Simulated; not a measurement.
Ti+, 21 electrons, occupied as [Ar] 3d2 4s1. Calculated with a radial shooting solver on a logarithmic mesh with Libxc functionals: non-relativistic Kohn-Sham, PW91, spin-polarised, spherical densities, point nucleus; open shells are filled with parallel spins first.

Local quantities along the radius. ELF = 1/(1 + alpha^2) is the electron localisation function; alpha = (tau - tau_W)/tau_unif compares the Pauli kinetic energy density with that of the uniform gas (summed over spins); r v_xc is r times the local exchange-correlation potential of spin up (hartree bohr); -r V(r) is the screened charge that the Kohn-Sham potential of spin up presents (atomic units); 4 pi r^2 rho is in e/bohr.

r (bohr)	ELF	alpha	r v_xc	-r V(r)	4 pi r^2 rho
0.003437	1.000	0.01398	-0.09953	21.79	0.9111
0.004547	1.000	0.01493	-0.1184	21.70	1.519
0.005969	1.000	0.01625	-0.1417	21.60	2.458
0.007834	1.000	0.01816	-0.1708	21.46	3.901
0.01028	1.000	0.02102	-0.2064	21.28	6.036
0.01361	0.999	0.02565	-0.2504	21.04	9.133
0.01786	0.999	0.03313	-0.3000	20.73	13.06
0.02344	0.998	0.04638	-0.3549	20.34	17.64
0.03077	0.995	0.07207	-0.4116	19.84	22.13
0.04071	0.983	0.1300	-0.4654	19.20	25.35
0.05344	0.933	0.2682	-0.5056	18.45	25.83
0.07014	0.722	0.6205	-0.5284	17.54	23.50
0.09207	0.365	1.318	-0.5382	16.47	20.33
0.1218	0.274	1.627	-0.5617	15.19	19.80
0.1599	0.504	0.9918	-0.6828	13.87	23.48
0.2099	0.773	0.5420	-0.8172	12.42	27.61
0.2755	0.845	0.4284	-0.8730	10.89	25.93
0.3645	0.678	0.6891	-0.8243	9.299	17.23
0.4784	0.174	2.176	-0.7167	7.761	9.426
0.628	0.241	1.774	-0.7834	6.354	8.272
0.8243	0.749	0.5784	-0.9894	5.083	10.21
1.091	0.822	0.4646	-1.042	3.862	8.904
1.432	0.641	0.7489	-0.9479	2.948	4.963
1.879	0.274	1.626	-0.8013	2.331	2.034
2.466	0.236	1.797	-0.7258	1.982	0.9134
3.263	0.520	0.9617	-0.6842	1.779	0.4840
4.284	0.665	0.7095	-0.5095	1.533	0.1906
5.623	0.551	0.9034	-0.4274	1.431	0.04192
7.38	0.192	2.048	-0.3546	1.355	0.004263
9.765	0.007	11.72	-0.007469	1.008	0.0001133

On this mesh the ELF has minima near r = 0.11, 0.55, 2.2 bohr, which separate the shells, and maxima near 0.28 (0.84), 0.95 (0.83), 4.3 (0.67).

The run behind this took 0.14 s of wall time on one thread (processor not recorded).
